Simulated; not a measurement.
Nb II, 40 electrons, occupied as [Ar] 3d10 4s2 4p4 4d4 5p2 (not the ground configuration). Method: scalar-relativistic Kohn-Sham, Wu-Cohen GGA, spin-unpolarised, spherical densities, finite nucleus; Fermi nuclear charge, rms radius 4.324 fm; computed with a radial shooting solver on a logarithmic mesh with Libxc functionals.

Normalised radial functions P(r) = r R(r), r in bohr:

```
   r/bohr * 4s, o 4p, + 4d (the largest magnitude, 1.06, reaches the edge; | marks zero, & curves that meet)
 0.002536                             & *
 0.003382                             & *
 0.004547                             &  *
 0.006065                             &   *
 0.008089                             &   *
  0.01088                             +o   *
  0.01451                             +o    *
  0.01935                             + o   *
  0.02601                             +  o *
  0.03469                             +  * o
  0.04627                             *+    o
  0.06221                         *   |+      o
  0.08297                     *       | +      o
   0.1107                   *         |   +  o
   0.1488                       *     | o   +
   0.1984                        o    | *      +
   0.2647                 o           |         + *
   0.3559                o            |        +     *
   0.4746                       o     |   + *
   0.6381                  *     +    |       o
   0.8511    *           +            |                    o
    1.135  *      +                   |                         o
    1.526         + *                 |                   o
    2.036             +       *       |          o
    2.715                   +       * |   o
     3.65                        +    *o
    4.868                            +&
    6.493                             &
     8.73                             &
    11.64                             &
```

4s: eigenvalue -77.127 eV, 3 radial nodes at r = 0.0458, 0.185, 0.530 bohr, <r> = 1.14 bohr, 90 % of the charge inside 1.65 bohr. 4p: eigenvalue -52.467 eV, 2 radial nodes at r = 0.165, 0.542 bohr, <r> = 1.26 bohr, 90 % of the charge inside 1.85 bohr. 4d: eigenvalue -17.839 eV, 1 radial node at r = 0.548 bohr, <r> = 1.71 bohr, 90 % of the charge inside 2.67 bohr.

Timing: the calculation behind this needed 0.17 s on one thread of Intel Xeon Platinum 8259CL. The host was shared with other jobs.
